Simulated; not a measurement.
Reaction (cleavage of the Al–Zn bond): `[F][Al]([F])[Zn][O][SiH3]` + H₂Se → `[F][Al]([F])[SeH]` + `[SiH3][O][ZnH]`

Isolated molecules relaxed with PBE0-D4/def2-TZVP; ΔE leaves out vibrations. CBS: MP2 limit from def2 TZ/QZ plus the TZ coupled-cluster correction, frozen cores. Functionals use def2-TZVPP. For Se outer-core shells are correlated without core-valence functions, which leaves a few kJ/mol of doubt a bond. Scalar relativity is left out up to krypton. Each species was taken in one conformer, which may not be the lowest.

CCSD(T)/CBS gives -66.5 kJ/mol.

Question: Another level gave -62.6 kJ/mol. Which?
A. r2SCANh/def2-TZVPP
B. revPBE-D4/def2-TZVPP
C. MP2/def2-TZVPP
D. PBE/def2-TZVPP

Answer: B. revPBE-D4 -62.6, r2SCANh -71.2, PBE -56.8, MP2/def2-TZVPP -77.1 kJ/mol.

Largest T1 diagnostic among the species: 0.016.

From BLYP to BHLYP (50 % exact exchange), in def2-TZVPP and without D4, ΔE moves by −9.4 kJ/mol. The D4 term adds −4.2 kJ/mol with B3LYP and −2.0 kJ/mol with PBE0; it sums over pairs of atoms, weighted by their polarisabilities, and B3LYP, whose exchange is more repulsive, gets the larger term. Leaving LDA and LC-ωPBE aside and taking each functional with its dispersion term where it has one, the values, not all of them listed here, spread over 12.7 kJ/mol, from r2SCAN0-D4 to PBE-D4. LDA lies −5.2 kJ/mol from PBE without D4.

B3LYP here is the variant with VWN-RPA as its local correlation; programs differ in this.

Wall times of runs on species here (3 to 9 atoms): LC-wPBE/def2-TZVPP single point (3 runs), 0.72 to 1.8 s each on 2 to 4 threads, plus one NVIDIA H100 GPU for one of the runs; CCSD(T)/def2-TZVPP single point (2 runs), 1.4 to 97 s each on 2 threads. The processor was AMD EPYC 7R13 (where recorded). Some hosts and some GPUs were shared, and the program was a development build.
